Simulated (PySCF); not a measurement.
**Multinuclear NMR of C7H8F2**

Molfile (atoms numbered from 1):
```
C7H8F2
     RDKit          3D

 17 19  0  0  0  0  0  0  0  0999 V2000
   -2.8537    0.1733   -0.0199 F   0  0  0  0  0  0  0  0  0  0  0  0
   -1.8835   -0.1271    0.8872 C   0  0  0  0  0  0  0  0  0  0  0  0
   -2.1354   -1.4082    1.2745 F   0  0  0  0  0  0  0  0  0  0  0  0
   -0.5290    0.0143    0.3087 C   0  0  1  0  0  0  0  0  0  0  0  0
    0.2106   -0.6385   -0.8987 C   0  0  1  0  0  0  0  0  0  0  0  0
    0.5766    0.7683   -1.3946 C   0  0  0  0  0  0  0  0  0  0  0  0
    0.3315    1.2182    0.0335 C   0  0  2  0  0  0  0  0  0  0  0  0
    0.8338    0.1105    0.9402 C   0  0  2  0  0  0  0  0  0  0  0  0
    1.3730   -0.9875    0.0427 C   0  0  0  0  0  0  0  0  0  0  0  0
   -2.0392    0.5216    1.7663 H   0  0  0  0  0  0  0  0  0  0  0  0
   -0.2107   -1.3778   -1.5682 H   0  0  0  0  0  0  0  0  0  0  0  0
   -0.1625    1.1783   -2.0790 H   0  0  0  0  0  0  0  0  0  0  0  0
    1.5784    0.8994   -1.8026 H   0  0  0  0  0  0  0  0  0  0  0  0
    0.1869    2.2269    0.3813 H   0  0  0  0  0  0  0  0  0  0  0  0
    1.0713    0.2774    1.9771 H   0  0  0  0  0  0  0  0  0  0  0  0
    1.2650   -1.9693    0.4976 H   0  0  0  0  0  0  0  0  0  0  0  0
    2.3801   -0.8678   -0.3559 H   0  0  0  0  0  0  0  0  0  0  0  0
  1  2  1  0
  2  3  1  0
  4  2  1  1
  4  5  1  0
  5  6  1  0
  6  7  1  0
  7  8  1  0
  8  9  1  0
  7  4  1  0
  8  4  1  0
  9  5  1  0
  2 10  1  0
  5 11  1  6
  6 12  1  0
  6 13  1  0
  7 14  1  1
  8 15  1  1
  9 16  1  0
  9 17  1  0
M  END
```

PySCF 2.14 calculation with shieldings: GIAO PBE0/pcSseg-1 and GFN2-xTB structure; non-relativistic, equivalent nuclei averaged, single conformer, no solvent model.

Task: Where does ¹⁹F resonate?

Result: 
```json
{"atoms": "F1/F3", "environment": "fluorine of a CF2 group", "σ (ppm)": "302.3", "δ (ppm)": "-112.2"}
```

Shieldings were converted by a linear fit to measured shifts: ¹⁹F: δ = 146.13 − 0.903σ +14.6 on sp3 carbon (rms 6.0 ppm, 223 shifts, 7.0 ppm with the 5 outliers that the fit left out vs CFCl3, solution or neat liquid). A few per cent of atoms miss by over 2 rms, more outside the fitted compound classes.

On a 400 MHz spectrometer ¹⁹F resonates near 376.4 MHz, so 1 ppm is 376.4 Hz.

Cost: the PBE0/pcSseg-1 NMR shielding run behind this (17 atoms in its input) took 40 s of wall time on one thread of Intel Xeon Platinum 8488C, with a peak memory of 0.86 GiB. The host was shared with other jobs, which can slow a run.
